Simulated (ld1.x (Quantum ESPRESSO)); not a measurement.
**Logarithmic derivatives: gallium (Ga), TM**

| Item | Value |
| --- | --- |
| Element | Ga |
| Generator | ld1.x (Quantum ESPRESSO) 7.5 |
| Type | norm-conserving Troullier–Martins (Kleinman–Bylander form) |
| Functional | PBE |
| Relativity | scalar-relativistic |
| Frozen core | [Ar] |
| Valence charge | 13 |
| Reference configuration | 3d10 4s2 4p1 |
| Partial waves | 4p (bound): rc 2.40 bohr; 3d (bound): rc 0.65 bohr; 4s (bound): rc 2.10 bohr |
| Local potential | the s channel |
| Core correction | Bessel-smoothed model core inside 0.40 bohr |

The phase is arctan(r·u′/u) with u = r·R(r), unwrapped; energies in Ry, scanned from -3 to 5 Ry. A pole is an energy at which the radial function vanishes at the test radius. The pseudo phase is shifted by a multiple of π to meet the all-electron one at the reference energy, and phase errors are pseudo minus all-electron; the curves can meet again beyond the range given. Levels narrower than the energy grid can be missing from the lists of poles.

| channel | radius (bohr) | reference energy (Ry) | poles, all-electron | poles, pseudo | unbroken range about the reference energy with phases within 0.05 rad | phase error 1 Ry above the reference energy (rad) |
| --- | --- | --- | --- | --- | --- | --- |
| s | 2.61 | -0.66 | 0.46 | 0.44 | below 2.1 | -0.004 |
| p | 2.61 | -0.19 | 1.55 | 1.55 | below 4.1 | +0.000 |
| d | 2.61 | -1.41 | -1.37, 3.52 | -1.37, 4.32 | below 0.4 | +0.009 |

Phases in the d channel:

```csv
E (Ry),all-electron,pseudo
-3.00,1.354,1.354
-2.52,1.333,1.334
-2.04,1.301,1.302
-1.56,1.167,1.169
-1.08,-1.825,-1.822
-0.60,-1.905,-1.899
-0.12,-1.998,-1.984
0.36,-2.166,-2.126
0.84,-2.577,-2.431
1.32,-3.550,-3.179
1.80,-4.230,-4.005
2.28,-4.483,-4.358
2.76,-4.604,-4.514
3.24,-4.679,-4.602
3.72,-4.735,-4.660
4.20,-4.784,-4.703
4.68,-4.835,-4.739
```

Timing: the run behind this needed 1.8 s (wall time) on one thread (processor not recorded).
